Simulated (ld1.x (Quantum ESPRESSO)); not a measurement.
# Pseudopotential generation for At: RRKJ, PBEsol, fully relativistic.

* Element: At
* Generator: ld1.x (Quantum ESPRESSO) 7.5
* Type: norm-conserving RRKJ (Kleinman–Bylander form)
* Functional: PBEsol
* Relativity: fully relativistic
* Frozen core: [Xe] 4f14 5d10
* Valence charge: 7
* Reference configuration: 6s2 6p5
* Partial waves: 6s (bound): rc 1.65 bohr; 6p (bound): rc 2.35 bohr; 6d channel at -0.2 Ry: rc 1.80 bohr
* Local potential: the d channel
* Core correction: Bessel-smoothed model core inside 0.95 bohr
* rho0: 0.005

Open shells are filled in proportion to 2j + 1 (rel_dist='average').

All-electron outer shells of the reference configuration (PBEsol, scalar-relativistic, ld1.x):

| shell | level (eV) | outermost node (bohr) | outermost maximum (bohr) |
| --- | --- | --- | --- |
| 5p | -116.78 | 0.46 | 0.81 |
| 5d | -39.60 | 0.49 | 0.97 |
| 6s | -19.43 | 0.93 | 1.70 |
| 6p | -6.69 | 1.07 | 2.16 |

Q: Does the generator finish with these settings?

A: No. ld1.x (Quantum ESPRESSO) 7.5 stopped with "compute_phi: phi has nodes before r_c": the RRKJ expansion in Bessel functions gave a pseudo-wave with a node inside its radius. Before that it printed "This function has    1 nodes for 0 < r <    2.357".

The run behind this lasted 0.21 s of wall time on one thread (processor not recorded).
